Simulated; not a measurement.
Reaction (substitution at a C–C bond): `C=CCCF` + `NC[SiH3]` → `FCNC[SiH3]` + `C=CC`

Computed with an electronic-structure code on PBE0-D4/def2-TZVP structures; ΔE is electronic, products minus reactants. CCSD(T)/CBS adds triple-zeta CCSD(T) − MP2 to the extrapolated MP2 energy (def2 sets, frozen cores). Functionals use def2-TZVPP. B3LYP here is the variant with VWN-RPA as its local correlation; programs differ in this. HSE06 is defined as in plane-wave codes. One conformer a species, not always the lowest.

```
             level  ΔE (kJ/mol)  difference from CCSD(T)/CBS
       LDA (SPW92)        -20.5                        -11.3
            PBE-D4        -16.5                         -7.3
         revPBE-D4        -16.1                         -6.9
           BLYP-D4        -17.3                         -8.1
         r2SCAN-D4        -15.9                         -6.7
            B97M-V        -12.4                         -3.2
           PBE0-D4        -13.7                         -4.5
        r2SCANh-D4        -15.0                         -5.8
        r2SCAN0-D4        -13.8                         -4.6
          HSE06-D4        -13.7                         -4.5
          BHLYP-D4        -12.9                         -3.7
      CAM-B3LYP-D4        -15.4                         -6.2
           ωB97X-V        -13.4                         -4.2
           ωB97M-V        -12.3                         -3.1
            B2PLYP        -13.6                         -4.4
          PBE-QIDH        -11.7                         -2.5
               PBE        -16.5                         -7.3
              BLYP        -17.3                         -8.1
              PBE0        -13.6                         -4.4
             B3LYP        -15.2                         -6.0
           r2SCANh        -14.9                         -5.7
           r2SCAN0        -13.7                         -4.5
             HSE06        -13.6                         -4.4
             BHLYP        -12.9                         -3.7
         CAM-B3LYP        -15.3                         -6.1
RPA@PBE/def2-TZVPP         -9.0                          0.2
       HF/def2-SVP        -17.7                         -8.5
      MP2/def2-SVP        -16.1                         -6.9
     CCSD/def2-SVP        -15.6                         -6.4
  CCSD(T)/def2-SVP        -16.3                         -7.1
     HF/def2-TZVPP        -10.3                         -1.1
    MP2/def2-TZVPP        -10.6                         -1.4
SCS-MP2/def2-TZVPP         -9.9                         -0.7
   CCSD/def2-TZVPP         -9.4                         -0.2
CCSD(T)/def2-TZVPP        -10.3                         -1.1
     HF/def2-QZVPP        -10.1                         -0.9
SCS-MP2/def2-QZVPP         -9.2                          0.0
      HF/CBS(def2)        -10.1                         -0.9
     MP2/CBS(def2)         -9.4                         -0.2
    CCSD/CBS(def2)         -8.2                          1.0
       CCSD(T)/CBS         -9.2                            0
```

Largest T1 diagnostic among the species: 0.011.

Leaving LDA and LC-ωPBE aside and taking each functional with its dispersion term where it has one, the values spread over 5.7 kJ/mol, from BLYP-D4 to PBE-QIDH. LDA lies −4.0 kJ/mol from PBE without D4. From BLYP to BHLYP (50 % exact exchange), in def2-TZVPP and without D4, ΔE moves by +4.4 kJ/mol. At CCSD(T), def2-SVP lies −7.1 kJ/mol from the extrapolated value and def2-TZVPP −1.1 kJ/mol.

CCSD(T)/CBS has its own doubt, a few kJ/mol and more with outer-core shells, so smaller differences from it don't rank the levels.

Wall-clock times of runs on species here (9 to 13 atoms): BLYP-D4/def2-TZVPP single point (4 runs), 0.85 to 6 s each; BHLYP-D4/def2-TZVPP single point (4 runs), 1.1 to 8.1 s each; CCSD(T)/def2-SVP single point (4 runs), 0.85 to 14 s each; r2SCAN-D4/def2-TZVPP single point (4 runs), 1.8 to 4.5 s each; wB97M-V/def2-TZVPP single point (4 runs), 3.3 to 11 s each; PBE0-D4/def2-TZVP vibrational analysis (4 runs), 38 s to 6.8 min each. They ran on 2 to 4 threads of Arm Neoverse V2 (where recorded). Some hosts were shared, so the times are rough. The program was a development build.
